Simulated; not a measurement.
## Cost against result

Saddle point of C$_{2}$H$_{10}$OSi, closed shell (CH₆Si ([CH3][SiH3]) + CH₄O ([CH3][OH]) → C₂H₈OSi (CO[SiH2]C) + H₂; bonds formed: Si1–O7, H2–H6; bonds broken: Si1–H2, H6–O7), PBE0-D4/def2-TZVP structure:

```csv
atom,x (Å),y (Å),z (Å)
Si1,-0.5555,0.0427,-0.4895
H2,-0.4118,1.6299,0.2875
H3,-0.1527,-1.3662,-0.8679
H4,-0.4731,0.7368,-1.8046
C5,-2.2588,-0.2051,0.2406
H6,0.5929,1.1414,0.6375
O7,0.9695,0.1071,0.5792
C8,2.2764,-0.2479,0.1350
H9,-2.1597,-0.5591,1.2710
H10,-2.8287,0.7247,0.2591
H11,-2.8069,-0.9670,-0.3198
H12,2.6731,0.5144,-0.5395
H13,2.9273,-0.3517,1.0031
H14,2.2081,-1.2000,-0.3915
```

Barriers are electronic and count from the start structure reached by relaxing down the imaginary mode.

Program: an electronic-structure code. Basis: as named in each row. Cores are frozen in the correlated methods. B3LYP uses VWN-RPA correlation. Extrapolation: Hartree–Fock as exp(−7.88 √X), correlation as X^−2.97.

Times are rough, for one single point on 8 threads of a shared host (AMD EPYC 9R45).

The estimate by CCSD(T) at an estimated basis limit (MP2 extrapolated from triple and quadruple zeta, plus CCSD(T) − MP2 in triple zeta) is 1.630 eV.

```tsv
method	basis	time (s)	barrier (eV)	method less estimate
HF	STO-3G	under 1	3.230	1.600
PBE-D4	STO-3G	under 1	1.380	-0.250
SPW92	def2-SVP	under 1	0.962	-0.668
B3LYP-D4	6-31G	under 1	1.804	0.174
PBE-D4	def2-SVP	under 1	1.337	-0.293
PBE0-D4	def2-SVP	under 1	1.509	-0.121
SPW92	def2-TZVPP	under 1	0.986	-0.645
PBE-D4	def2-TZVPP	under 1	1.347	-0.283
BLYP-D4	def2-TZVPP	under 1	1.498	-0.132
B3LYP-D4	def2-TZVPP	under 1	1.599	-0.031
BHLYP-D4	def2-TZVPP	under 1	1.766	0.136
PBE0-D4	def2-TZVPP	under 1	1.492	-0.139
wB97M-V	def2-SVP	under 1	1.556	-0.074
CAM-B3LYP-D4	def2-TZVPP	under 1	1.612	-0.018
r2SCAN-D4	def2-TZVPP	1	1.428	-0.203
r2SCAN0-D4	def2-TZVPP	1	1.532	-0.098
CCSD(T)	def2-SVP	1	1.808	0.178
B2PLYP	def2-TZVPP	1	1.647	0.017
RPA on PBE	def2-TZVPP	1	1.681	0.051
PBE-QIDH	def2-TZVPP	2	1.580	-0.050
wB97X-V	def2-TZVPP	2	1.628	-0.002
wB97M-V	def2-TZVPP	2	1.572	-0.058
B97M-V	def2-TZVPP	2	1.514	-0.116
MP2	def2-QZVPP	6	1.559	-0.071
CCSD(T)	def2-TZVPP	31	1.657	0.027
```

All methods are single points on the PBE0-D4 structures.

T1 diagnostic: at most 0.012.

Labels in which every atom is bracketed show which atoms are joined, not bond orders.
